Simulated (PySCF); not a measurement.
Species: C8H7N.
SMILES: `N#CC1=CC=CC12CC2`

Computed with PySCF at CAM-B3LYP/def2-SVPD, non-relativistic, on one gas-phase PBE0-D3(BJ)/def2-SVP geometry that isn't relaxed in the solvent. The solvent is an IEF-PCM continuum (cavity from Bondi-type radii × 1.2), and excitations are vertical TDDFT with non-equilibrium linear response and a frozen core. Only the electrostatic response of the medium enters.

Gas-phase singlets (H = HOMO, L = LUMO):

```csv
state,E (eV),λ (nm),f,leading configurations
S1,4.505,275,0.167,H→L 97%
S2,5.807,214,0.187,"H-1→L 86%, H→L+3 9%"
S3,6.207,200,0.000,"H→L+4 32%, H-2→L 21%"
S4,6.350,195,0.000,"H-2→L 61%, H→L+4 11%"
S5,6.681,186,0.006,"H→L+1 74%, H→L+4 12%"
```

What are the lowest 5 singlets in acetonitrile (ε = 35.69)?

| state | E (eV) | λ (nm) | f | leading configurations | change by rank (eV) |
| --- | --- | --- | --- | --- | --- |
| S1 | 4.449 | 279 | 0.229 | H→L 97% | -0.056 |
| S2 | 5.651 | 219 | 0.269 | H-1→L 91% | -0.156 |
| S3 | 5.984 | 207 | 0.000 | H→L+2 58%, H→L+1 31% | -0.223 |
| S4 | 6.470 | 192 | 0.002 | H-2→L 58%, H-3→L 36% | +0.120 |
| S5 | 6.750 | 184 | 0.000 | H-3→L 38%, H-2→L 28% | +0.069 |

What are the lowest 5 singlets in dimethylsulfoxide (ε = 46.83)?

```json
{"state": "S1", "E (eV)": "4.427", "λ (nm)": "280", "f": "0.243", "leading configurations": "H→L 97%", "change by rank (eV)": "-0.078"}
{"state": "S2", "E (eV)": "5.631", "λ (nm)": "220", "f": "0.292", "leading configurations": "H-1→L 92%", "change by rank (eV)": "-0.176"}
{"state": "S3", "E (eV)": "5.980", "λ (nm)": "207", "f": "0.000", "leading configurations": "H→L+2 58%, H→L+1 31%", "change by rank (eV)": "-0.227"}
{"state": "S4", "E (eV)": "6.470", "λ (nm)": "192", "f": "0.002", "leading configurations": "H-2→L 58%, H-3→L 35%", "change by rank (eV)": "+0.120"}
{"state": "S5", "E (eV)": "6.747", "λ (nm)": "184", "f": "0.000", "leading configurations": "H-3→L 31%, H→L+1 26%", "change by rank (eV)": "+0.066"}
```

The ground-state energy changes by -0.317 eV from gas to dimethylsulfoxide. By how much does the total energy of gas-phase S1 change?

E(S1) = E(S0) + excitation energy, so it changes by -0.317 − 0.078 = -0.395 eV: it is lowered more than the ground state, which is what a red shift means. This is the vertical state, with the slow part of the continuum still set for S0.

How do the frontier levels move from gas to dimethylsulfoxide?

| orbital | gas (eV) | solvent (eV) | change (eV) |
| --- | --- | --- | --- |
| LUMO+2 | 1.70 | 1.73 | +0.03 |
| LUMO+1 | 1.27 | 1.49 | +0.22 |
| LUMO | -0.80 | -0.70 | +0.10 |
| HOMO | -8.08 | -8.00 | +0.08 |
| HOMO-1 | -9.53 | -9.29 | +0.24 |
| HOMO-2 | -10.78 | -10.61 | +0.17 |
| HOMO-3 | -11.08 | -11.12 | -0.04 |

The HOMO–LUMO gap goes from 7.28 to 7.30 eV. Rows go by rank; for HOMO-3, HOMO-2, LUMO+1 and LUMO+2 the atom shares or the degeneracy differ between the runs, so the row needn't follow one orbital.

Cost: 3 timed runs behind this (TDDFT CAM-B3LYP/def2-SVPD; inputs of 16 atoms) took 74 to 90 s of wall time each, on one thread (processor not recorded).
